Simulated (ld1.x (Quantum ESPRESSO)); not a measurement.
## Pseudopotential generation for americium (Am): ultrasoft, PBE, scalar-relativistic.

Input for ld1.x (Quantum ESPRESSO) 7.5:

```
&input
   title='Am', zed=95., rel=1, dft='PBE', iswitch=3,
   config='[Rn] 5f7 6d1 7s1 7p0',
   nld=4, rlderiv=3.75, eminld=-6.0, emaxld=5.0, deld=0.02
 /
 &inputp
   pseudotype=3, tm=.true., lloc=-1, rcloc=1.60,
   nlcc=.false.,
   which_augfun='PSQ', rmatch_augfun=0.85,
   file_pseudopw='Am.UPF', file_wfcaegen='ae.wfc', file_wfcncgen='nc.wfc', file_beta='beta', file_chi='chi', file_wfcusgen='us.wfc'
 /
8
6S  1  0   2.00   0.00  2.35  2.90  0.0
7S  2  0   1.00   0.00  2.35  2.90  0.0
6P  2  1   6.00   0.00  2.85  3.45  0.0
7P  3  1   0.00   0.00  2.85  3.45  0.0
6D  3  2   1.00   0.00  2.40  2.75  0.0
6D  3  2   0.00   1.55  2.40  2.75  0.0
5F  4  3   7.00   0.00  0.95  1.10  0.0
5F  4  3   0.00   1.80  0.95  1.10  0.0
 &test
   configts(1)='5f7 6s2 6p6 6d1 7s1 7p0'
 /
```

Command:

```bash
ld1.x < Am.in > Am.out
```

Resulting log (shortened: banner, matrices, multipoles, cross overlaps and the repeated all-electron block are left out):

```
Program LD1 v.7.5
     --------------------------- All-electron run ----------------------------

     Am
     scalar relativistic calculation

     atomic number is 95.00
     dft =PBE   lsd =0 sic =0 latt =0  beta=0.20 tr2=1.0E-14
     Exchange-correlation= PBE
                           (   1   4   3   4   0   0   0)
     mesh =1293 r(mesh) =  99.09937 a.u. xmin = -7.00 dx = 0.01250
     1 Ry =  13.60569312 eV, c = 137.03599908

     n l     nl                  e(Ry)          e(Ha)          e(eV)
     1 0     1S 1( 2.00)     -9235.9153     -4617.9577   -125661.0297
     2 0     2S 1( 2.00)     -1748.2174      -874.1087    -23785.7089
     2 1     2P 1( 6.00)     -1433.7919      -716.8960    -19507.7329
     3 0     3S 1( 2.00)      -445.8589      -222.9295     -6066.2196
     3 1     3P 1( 6.00)      -359.3271      -179.6635     -4888.8939
     4 0     4S 1( 2.00)      -115.6592       -57.8296     -1573.6234
     4 1     4P 1( 6.00)       -87.4558       -43.7279     -1189.8968
     3 2     3D 1(10.00)      -288.3653      -144.1827     -3923.4103
     5 0     5S 1( 2.00)       -25.9324       -12.9662      -352.8280
     5 1     5P 1( 6.00)       -17.0819        -8.5409      -232.4110
     4 2     4D 1(10.00)       -60.4855       -30.2427      -822.9468
     6 0     6S 1( 2.00)        -3.7029        -1.8514       -50.3800
     5 2     5D 1(10.00)        -8.1428        -4.0714      -110.7888
     4 3     4F 1(14.00)       -32.3651       -16.1825      -440.3489
     6 1     6P 1( 6.00)        -1.6509        -0.8254       -22.4614
     5 3     5F 1( 7.00)        -0.1570        -0.0785        -2.1355
     6 2     6D 1( 1.00)        -0.0750        -0.0375        -1.0198
     7 0     7S 1( 1.00)        -0.2761        -0.1381        -3.7571
     7 1     7P 1( 0.00)        -0.0708        -0.0354        -0.9631

     final scf error:  3.1E-15 reached in  37 iterations

     Etot =  -60780.651076 Ry,  -30390.325538 Ha, -826962.886355 eV

     Ekin =   72643.495106 Ry,   36321.747553 Ha,  988365.101791 eV
     Encl = -154942.445595 Ry,  -77471.222797 Ha,-2108099.366489 eV
     Eh   =   22519.338158 Ry,   11259.669079 Ha,  306391.204317 eV
     Exc  =   -1001.038745 Ry,    -500.519373 Ha,  -13619.825974 eV

     normalization and overlap integrals

     s(1S/1S) =  1.000000  <r> =   0.0130  <r2> =    0.0002  r(max) =   0.0076
     s(2S/2S) =  1.000000  <r> =   0.0545  <r2> =    0.0035  r(max) =   0.0460
     s(2P/2P) =  1.000000  <r> =   0.0513  <r2> =    0.0032  r(max) =   0.0396
     s(3S/3S) =  1.000000  <r> =   0.1408  <r2> =    0.0227  r(max) =   0.1298
     s(3P/3P) =  1.000000  <r> =   0.1459  <r2> =    0.0247  r(max) =   0.1331
     s(4S/4S) =  1.000000  <r> =   0.3038  <r2> =    0.1041  r(max) =   0.2890
     s(4P/4P) =  1.000000  <r> =   0.3288  <r2> =    0.1227  r(max) =   0.3115
     s(3D/3D) =  1.000000  <r> =   0.1329  <r2> =    0.0206  r(max) =   0.1090
     s(5S/5S) =  1.000000  <r> =   0.6257  <r2> =    0.4375  r(max) =   0.5967
     s(5P/5P) =  1.000000  <r> =   0.7065  <r2> =    0.5601  r(max) =   0.6677
     s(4D/4D) =  1.000000  <r> =   0.3405  <r2> =    0.1333  r(max) =   0.3154
     s(6S/6S) =  1.000000  <r> =   1.3858  <r2> =    2.1477  r(max) =   1.2632
     s(5D/5D) =  1.000000  <r> =   0.8240  <r2> =    0.7712  r(max) =   0.7472
     s(4F/4F) =  1.000000  <r> =   0.3338  <r2> =    0.1300  r(max) =   0.2715
     s(6P/6P) =  1.000000  <r> =   1.7491  <r2> =    3.4578  r(max) =   1.5237
     s(5F/5F) =  1.000000  <r> =   1.3753  <r2> =    2.4731  r(max) =   0.9595
     s(6D/6D) =  1.000000  <r> =   3.9763  <r2> =   20.2975  r(max) =   2.4809
     s(7S/7S) =  1.000000  <r> =   4.1430  <r2> =   19.5811  r(max) =   3.4336
     s(7P/7P) =  1.000000  <r> =   6.7261  <r2> =   52.5805  r(max) =   5.3181

     ------------------------ End of All-electron run ------------------------

     --------------------- Generating US pseudopotential ---------------------

      Generating local potential from pseudized AE potential:
      Matching radius rcloc =   1.6000

      Local pseudo, rcloc= 1.602 Estimated cut-off energy=     9.84 Ry
      Wfc-us  6S rcutus= 2.919  Estimated cut-off energy=     6.99 Ry
      Wfc-us  7S rcutus= 2.919  Estimated cut-off energy=    14.12 Ry
      Wfc-us  6P rcutus= 3.477  Estimated cut-off energy=     7.37 Ry
      Wfc-us  7P rcutus= 3.477  Estimated cut-off energy=    13.76 Ry
      Wfc-us  6D rcutus= 2.776  Estimated cut-off energy=    14.50 Ry
      Wfc-us  6D rcutus= 2.776  Estimated cut-off energy=    22.87 Ry
      Wfc-us  5F rcutus= 1.101  Estimated cut-off energy=   127.12 Ry
      Wfc-us  5F rcutus= 1.101  Estimated cut-off energy=   132.40 Ry

     Q pseudized with Bessel functions
     Expected ecutrho=     705.2879 due to l1=  3   l2=  3

     ------------------- End of pseudopotential generation -------------------

     Computing logarithmic derivative in   3.77120
     Computing logarithmic derivative in   3.77120
     Computing the partial wave expansion
     R is outside the sphere for l=    0 j= 0.00
     R is outside the sphere for l=    0 j= 0.00
     R is outside the sphere for l=    1 j= 0.00
     R is outside the sphere for l=    1 j= 0.00
     R is outside the sphere for l=    2 j= 0.00
     R is outside the sphere for l=    2 j= 0.00
     R is outside the sphere for l=    3 j= 0.00
     R is outside the sphere for l=    3 j= 0.00

     ---------------------- Testing the pseudopotential ----------------------

     Am
     scalar relativistic calculation

     atomic number is 95.00   valence charge is 17.00
     dft =PBE   lsd =0 sic =0 latt =0  beta=0.20 tr2=1.0E-14
     mesh =1293 r(mesh) =  99.09937 xmin = -7.00 dx = 0.01250

     n l     nl             e AE (Ry)        e PS (Ry)    De AE-PS (Ry)
     4 3     5F   1( 7.00)       -0.15696       -0.15695       -0.00001
     1 0     6S   1( 2.00)       -3.70286       -3.70286       -0.00000
     2 1     6P   1( 6.00)       -1.65088       -1.65088       -0.00000
     3 2     6D   1( 1.00)       -0.07495       -0.07495        0.00000
     2 0     7S   1( 1.00)       -0.27614       -0.27614        0.00000
     3 1     7P   1( 0.00)       -0.07079       -0.07079        0.00000

     eps = 3.0E-15  iter = 15

     Etot =  -60780.651076 Ry,  -30390.325538 Ha, -826962.886355 eV
     Etotps =  -165.546325 Ry,     -82.773163 Ha,   -2252.372502 eV

     Ekin =      95.981726 Ry,      47.990863 Ha,    1305.897911 eV
     Encl =    -401.580328 Ry,    -200.790164 Ha,   -5463.778708 eV
     Ehrt =     152.212382 Ry,      76.106191 Ha,    2070.954960 eV
     Ecxc =     -17.950164 Ry,      -8.975082 Ha,    -244.224425 eV
     Epseu=       5.790059 Ry,       2.895029 Ha,      78.777761 eV

     ---------------------- End of pseudopotential test ----------------------
```

The ghost test of this file was not conclusive. Its overlap operator is not positive definite in a basis up to 400 Ry (lowest eigenvalue s -0.07, p -0.78), so the file is unfit for use: the generalised eigenproblem breaks down once the basis is large enough, and its test numbers describe a broken file.

Generation and configuration tests took about 1.5 s on one core of a shared server CPU.

Transferability test of the new file with ld1.x, input:

```
&input
   title='Am', zed=95., rel=1, dft='PBE', iswitch=2,
   config='[Rn] 5f7 6d1 7s1 7p0'
 /
 &test
   file_pseudo='Am.UPF', nconf=8,
   configts(1)='5f7 6s2 6p6 6d1 7s1 7p0',
   configts(2)='5f7 6s2 6p6 6d0 7s2 7p0',
   configts(3)='5f7 6s2 6p6 6d0 7s1 7p0',
   configts(4)='5f7 6s2 6p6 6d0 7s0 7p0',
   configts(5)='5f6 6s2 6p6 6d1 7s1 7p0',
   configts(6)='5f5 6s2 6p6 6d0 7s0 7p0',
   configts(7)='5f7 6s2 6p6 6d0 7s1 7p1',
   configts(8)='5f6 6s2 6p6 6d0 7s2 7p0'
 /
```

```bash
ld1.x < Am.test.in > Am.test.out
```

Pseudopotential blocks of its output, shortened (energy terms left out):

```
     ---------------------- Testing the pseudopotential ----------------------

     n l     nl             e AE (Ry)        e PS (Ry)    De AE-PS (Ry)
     4 3     5F   1( 7.00)       -0.15696       -0.15695       -0.00001
     1 0     6S   1( 2.00)       -3.70286       -3.70286       -0.00000
     2 1     6P   1( 6.00)       -1.65088       -1.65088       -0.00000
     3 2     6D   1( 1.00)       -0.07495       -0.07495        0.00000
     2 0     7S   1( 1.00)       -0.27614       -0.27614        0.00000
     3 1     7P   1( 0.00)       -0.07079       -0.07079        0.00000

     eps = 2.9E-15  iter = 15

     Etot =  -60780.651076 Ry,  -30390.325538 Ha, -826962.886354 eV
     Etotps =  -165.546326 Ry,     -82.773163 Ha,   -2252.372510 eV

     ---------------------- End of pseudopotential test ----------------------
```

The test run then stopped with an error in chargeps: “negative rho”.
